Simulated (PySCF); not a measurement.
Ga(F)(Cl)(Et) (C₂H₅ClFGa), SMILES [CH2](C)[Ga]([F])[Cl]. Heavy atoms are numbered as in [Ga:1]([F:2])([Cl:3])[CH2:4][CH3:5]. Hydrogens are named by the atom that carries them.

Geometry: B3LYP-D3(BJ)/def2-SVP. The structure was generated by enumeration; whether it is a known compound was not checked. One conformer was computed; it need not be the lowest.

Level of theory: PBE/def2-TZVP (PySCF).

ESP charges are fitted to the potential on shells at 1.4 to 2.0 van der Waals radii. Atomic charges (e), one atom of each kind:

| atom | meta-Löwdin | ESP fit | IAO |
|---|---|---|---|
| Ga1 | 0.83 | 0.65 | 0.96 |
| F2 | -0.47 | -0.37 | -0.50 |
| Cl3 | -0.27 | -0.28 | -0.29 |
| C4 (CH2) | -0.40 | -0.03 | -0.54 |
| C5 (CH3) | -0.33 | -0.04 | -0.42 |
| H on C4 | 0.14 | 0.00 | 0.17 |
| H on C5 | 0.12 | 0.02 | 0.15 |
